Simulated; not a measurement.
Species: Fr27+. Configuration: [Kr] 4d10 4f14 (the NIST ground configuration). All-electron calculation, scalar-relativistic Kohn-Sham, PBE, spin-unpolarised, spherical densities, point nucleus. Program: a radial shooting solver on a logarithmic mesh with Libxc functionals.

Unscreened Slater integrals over Kohn-Sham orbitals (cm^-1). Empty in this configuration: 5s.

integral,value
"F0(4f,4f)",526530
"F2(4f,4f)",272600
"F4(4f,4f)",176260
"F6(4f,4f)",128420
"F0(4f,4d)",517020
"F2(4f,4d)",258380
"F4(4f,4d)",167810
"G1(4f,4d)",283990
"G3(4f,4d)",188930
"G5(4f,4d)",136720
"F0(4f,4p)",525480
"F2(4f,4p)",266490
"G2(4f,4p)",224150
"G4(4f,4p)",160270
"F0(4f,4s)",543070
"G3(4f,4s)",197410
"F0(4f,5s)",347490
"G3(4f,5s)",42182
"F0(4d,4d)",514760
"F2(4d,4d)",263100
"F4(4d,4d)",177770
"F0(4d,4p)",522390
"F2(4d,4p)",268880
"G1(4d,4p)",338710
"G3(4d,4p)",214610
"F0(4d,4s)",538270
"G2(4d,4s)",268430
"F0(4d,5s)",346880
"G2(4d,5s)",41334
"F0(4p,4p)",531370
"F2(4p,4p)",277890
"F0(4p,4s)",547830
"G1(4p,4s)",368900
"F0(4p,5s)",349110
"G1(4p,5s)",33825
"F0(4s,4s)",566530
"F0(4s,5s)",353280
"G0(4s,5s)",24018
"F0(5s,5s)",290810

Timing: the calculation behind this took 0.14 s on one thread (processor not recorded).
